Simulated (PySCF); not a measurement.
B3LYP has the VWN-RPA correlation part, as in Gaussian. 

Method: B3LYP-D3(BJ)/def2-TZVP run with PySCF.

```python
import json, numpy as np
from pyscf import gto, dft
from fastk import lowrank_exchange
atoms = """
C      1.750211     0.011297     0.197794
C      0.564350    -0.179149     0.247608
C     -0.845765    -0.418838     0.308141
N     -1.760669     0.462710     0.247102
H      2.797358     0.188117     0.152964
H     -1.146102    -1.461349     0.416942
H     -1.359379     1.397216     0.146047
"""
def scf(charge, spin, dm0=None):
    mol = gto.M(atom=atoms, basis='def2-tzvp', ecp={}, charge=charge, spin=spin, verbose=4, max_memory=1680)
    mf = dft.KS(mol, xc='b3lyp').density_fit(auxbasis="def2-universal-jkfit")
    mf.disp = 'd3bj'
    mf.grids.level = 3
    mf.conv_tol = 1e-8
    mf.max_cycle = 60
    mf.kernel(dm0)
    if not mf.converged:
        mf = mf.newton().run(mf.mo_coeff, mf.mo_occ).undo_soscf()
    return mf
mf = scf(0, 0)
lowrank_exchange(mf)  # same exchange matrices as the stock routine, built faster for response steps
e, occ = np.ravel(mf.mo_energy), np.ravel(mf.mo_occ)
ev = 27.211386245988
occupied, empty = np.sort(e[occ > 0]) * ev, np.sort(e[occ == 0]) * ev
print("highest occupied levels (eV):", np.round(occupied[-6:], 3))
print("lowest empty levels (eV):", np.round(empty[:6], 3))
res = dict(converged=bool(mf.converged), energy=mf.e_tot, dispersion=float(mf.get_dispersion()) if mf.do_disp() else 0.0, nlc=bool(mf.do_nlc()), nao=mf.mol.nao, cycles=mf.cycles,
           occupied=occupied[-8:].tolist(), empty=empty[:8].tolist(), dipole=mf.dip_moment().tolist(), s2=float(mf.spin_square()[0]),
           mulliken=mf.mulliken_pop(verbose=3)[1].tolist(), meta_lowdin=mf.mulliken_meta(verbose=3)[1].tolist())
mf.grids = dft.gen_grid.Grids(mf.mol).set(level=1).build()  # coarser grid for the response steps
res["stable_to_uks"] = bool(mf.stability(internal=False, external=True, return_status=True)[3])
json.dump(res, open("result.json", "w"))
```

Output (fastk is a local helper that only speeds up exchange builds; the second block of atomic charges is the meta-Löwdin one):

```
nuclear repulsion = 90.546106433361
number of shells = 56
number of NR pGTOs = 208
number of NR cGTOs = 142
basis = def2-tzvp
ecp = {}

******** <class 'pyscf.df.df_jk.DFRKS'> ********
method = DFRKS
initial guess = minao
damping factor = 0
level_shift factor = 0
DIIS = <class 'pyscf.scf.diis.CDIIS'>
diis_start_cycle = 1
diis_space = 8
diis_damp = 0
SCF conv_tol = 1e-08
SCF conv_tol_grad = None
SCF max_cycles = 60
direct_scf = False
XC library pyscf.dft.libxc version 7.1.2
    S. Lehtola, C. Steigemann, M. J. T. Oliveira, and M. A. L. Marques,  SoftwareX 7, 1–5 (2018)
XC functionals = b3lyp
    P. J. Stephens, F. J. Devlin, C. F. Chabalowski, and M. J. Frisch,  J. Phys. Chem. 98, 11623 (1994)
radial grids:
    Treutler-Ahlrichs [JCP 102, 346 (1995); DOI:10.1063/1.469408] (M4) radial grids

becke partition: Becke, JCP 88, 2547 (1988); DOI:10.1063/1.454033
grids dens level: 3
symmetrized grids: False
small_rho_cutoff = 0
Initial guess from minao.
tot grids = 85680
******** <class 'pyscf.df.df.DF'> ********
auxbasis = def2-universal-jkfit
Calc dispersion correction with DFTD3.
Parameters: xc=b3lyp, version=d3bj, atm=False
init E= -171.299858728664
  HOMO = -0.327566522185474  LUMO = -0.124385710263233  gap/eV = 5.52883
cycle= 1 E= -170.809532637436  delta_E= 0.49  |g|= 0.439  |ddm|= 2.45
  HOMO = -0.206050192640419  LUMO = -0.0256834486179329  gap/eV = 4.90803
cycle= 2 E= -170.754916106844  delta_E= 0.0546  |g|= 0.669  |ddm|= 0.98
  HOMO = -0.284542418480092  LUMO = -0.0620176907800314  gap/eV = 6.05521
cycle= 3 E= -170.848808667677  delta_E= -0.0939  |g|= 0.161  |ddm|= 0.595
  HOMO = -0.289494618035072  LUMO = -0.0684481606861382  gap/eV = 6.01498
cycle= 4 E= -170.854885506191  delta_E= -0.00608  |g|= 0.0338  |ddm|= 0.136
  HOMO = -0.291553879819201  LUMO = -0.0671443582726035  gap/eV = 6.10649
cycle= 5 E= -170.855169703976  delta_E= -0.000284  |g|= 0.00839  |ddm|= 0.0344
  HOMO = -0.290761589932256  LUMO = -0.0663588109758031  gap/eV = 6.10631
cycle= 6 E= -170.855185381347  delta_E= -1.57e-05  |g|= 0.00269  |ddm|= 0.00963
  HOMO = -0.291034924882216  LUMO = -0.0666111535339056  gap/eV = 6.10688
cycle= 7 E= -170.855186390391  delta_E= -1.01e-06  |g|= 0.00178  |ddm|= 0.00354
  HOMO = -0.290991980075968  LUMO = -0.0666043038399522  gap/eV = 6.10590
cycle= 8 E= -170.855187172481  delta_E= -7.82e-07  |g|= 0.000265  |ddm|= 0.00103
  HOMO = -0.290992874948628  LUMO = -0.0665880287088783  gap/eV = 6.10637
cycle= 9 E= -170.855187189444  delta_E= -1.7e-08  |g|= 5.58e-05  |ddm|= 0.000229
  HOMO = -0.290999351145489  LUMO = -0.066590285687937  gap/eV = 6.10648
cycle= 10 E= -170.855187190262  delta_E= -8.19e-10  |g|= 8.28e-06  |ddm|= 9.78e-05
  HOMO = -0.291000479624446  LUMO = -0.0665903623609374  gap/eV = 6.10651
Extra cycle  E= -170.855187190243  delta_E= 1.93e-11  |g|= 1.32e-05  |ddm|= 1.38e-05
converged SCF energy = -170.855187190243
highest occupied levels (eV): [-14.389 -12.565 -10.443  -8.57   -8.047  -7.919]
lowest empty levels (eV): [-1.812  0.187  1.533  1.671  2.004  2.21 ]
Calc dispersion correction with DFTD3.
Parameters: xc=b3lyp, version=d3bj, atm=False
Dipole moment(X, Y, Z, Debye):  2.26871,  0.02347, -0.06239
 ** Mulliken atomic charges  **
charge of    0C =     -0.07757
charge of    1C =     -0.10137
charge of    2C =     -0.08104
charge of    3N =     -0.27145
charge of    4H =      0.19862
charge of    5H =      0.12976
charge of    6H =      0.20305
 ** Mulliken atomic charges  **
charge of    0C =     -0.16721
charge of    1C =     -0.05583
charge of    2C =      0.04995
charge of    3N =     -0.36173
charge of    4H =      0.17906
charge of    5H =      0.13279
charge of    6H =      0.22297
tot grids = 28080
rhf_real2complex: lowest eigs of H = [0.15755401 0.1811847  0.18930383]
<class 'pyscf.df.df_jk.DFRKS'> wavefunction is stable in the real -> complex stability analysis
rhf_external: lowest eigs of H = [0.08505235 0.12017909 0.1446005 ]
<class 'pyscf.df.df_jk.DFRKS'> wavefunction is stable in the RHF/RKS -> UHF/UKS stability analysis
```

Cost: very roughly 23 core-seconds.
